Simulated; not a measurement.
Species: SbH$_{3}$, net charge 0, triplet state. 
Structure (B3LYP-D3(BJ)/def2-TZVP minimum search):
```
Sb
H 1 1.7056
H 1 1.8575 2 90.85
H 1 1.8575 2 90.85 3 180.00
```
Charge 0, spin multiplicity 3.

Basis-set convergence of Hartree-Fock and CCSD correlation energies (hartree) with the program. Frozen core in correlated methods unless marked; unrestricted references for open shells; no spin-orbit coupling. Frozen are the shells of the preceding noble gas and the d and f shells that filled before the atom's block. Past Kr the def2 sets carry scalar-relativistic core potentials.

```json
[
 {"basis": "def2-SVPD", "functions": "56", "E(HF)": "-240.88681", "E(corr, CCSD)": "-0.12835"},
 {"basis": "def2-TZVPPD", "functions": "107", "E(HF)": "-240.89746", "E(corr, CCSD)": "-0.15127"},
 {"basis": "def2-QZVPPD", "functions": "187", "E(HF)": "?", "E(corr, CCSD)": "?"}
]
```

**Question.** What belongs in the gaps?

**Answer.** 
- def2-QZVPPD, E(HF): -240.89940
- def2-QZVPPD, E(corr, CCSD): -0.15890
